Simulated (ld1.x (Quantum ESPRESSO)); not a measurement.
# Er (Z = 68) TM: all-electron and pseudo phase curves

ld1.x (Quantum ESPRESSO) 7.5 input, shortened:

```
&input
   title='Er', zed=68., rel=2, dft='WC', iswitch=3,
   config='[Xe] 4f11 5d1 6s0 6p0', rel_dist='average'
 /
 &inputp
   pseudotype=2, tm=.true., lloc=0,
   nlcc=.true., new_core_ps=.true.
 /
3
5P  2  1   6.00   0.00  1.70  1.70  0.0
5D  3  2   1.00   0.00  3.00  3.00  0.0
5S  1  0   2.00   0.00  2.10  2.10  0.0
 &test
   configts(1)='5s2 5p6 5d1 6s0 6p0'
 /
```

Open shells are filled in proportion to 2j + 1 (rel_dist='average').

The phase is arctan(r·u′/u) with u = r·R(r), unwrapped; energies in Ry, scanned from -7 to 5 Ry. A pole is an energy at which the radial function vanishes at the test radius. The pseudo phase is shifted by a multiple of π to meet the all-electron one at the reference energy, and phase errors are pseudo minus all-electron; the curves can meet again beyond the range given. Levels narrower than the energy grid can be missing from the lists of poles.

```
channel  radius (bohr)  reference energy (Ry)  poles, all-electron       poles, pseudo  unbroken range about the reference energy with phases within 0.05 rad  phase error 1 Ry above the reference energy (rad)
      s           3.24                  -5.16          -5.15, 0.24  -5.15, -0.53, 3.92                                                             below -2.1                                             -0.001
   p1/2           3.24                  -3.54          -3.51, 1.15         -3.51, 0.57                                                             below -1.4                                             -0.003
   p3/2           3.24                  -3.12          -3.07, 1.48         -3.07, 1.31                                                             below -0.8                                             -0.001
   d3/2           3.24                  -1.13          -0.78, 3.38         -0.78, 3.45                                                              below 0.8                                             +0.003
   d5/2           3.24                  -1.10          -0.72, 3.48         -0.72, 3.50                                                              below 1.1                                             +0.002
```

Phases in the d5/2 channel:

```
E (Ry)  all-electron  pseudo
 -7.00         1.445   1.445
 -6.74         1.442   1.442
 -6.48         1.439   1.439
 -6.22         1.436   1.436
 -5.96         1.432   1.432
 -5.70         1.428   1.428
 -5.44         1.424   1.424
 -5.18         1.420   1.420
 -4.92         1.415   1.415
 -4.66         1.409   1.409
 -4.40         1.403   1.403
 -4.14         1.396   1.396
 -3.88         1.388   1.388
 -3.62         1.379   1.379
 -3.36         1.367   1.367
 -3.10         1.354   1.354
 -2.84         1.338   1.338
 -2.58         1.316   1.316
 -2.32         1.287   1.287
 -2.06         1.242   1.242
 -1.80         1.165   1.165
 -1.54         0.982   0.982
 -1.28         0.155   0.155
 -1.02        -1.249  -1.249
 -0.76        -1.549  -1.549
 -0.50        -1.667  -1.667
 -0.24        -1.747  -1.746
  0.02        -1.824  -1.823
  0.28        -1.921  -1.917
  0.54        -2.073  -2.065
  0.80        -2.376  -2.355
  1.06        -3.062  -3.013
  1.32        -3.863  -3.828
  1.58        -4.245  -4.229
  1.84        -4.419  -4.410
  2.10        -4.516  -4.510
  2.36        -4.577  -4.573
  2.62        -4.621  -4.618
  2.88        -4.655  -4.652
  3.14        -4.682  -4.680
  3.40        -4.706  -4.704
  3.66        -4.727  -4.726
  3.92        -4.748  -4.746
  4.18        -4.768  -4.767
  4.44        -4.790  -4.789
  4.70        -4.813  -4.813
  4.96        -4.841  -4.841
```

The run behind this took 6.2 s of wall time on one thread (processor not recorded).
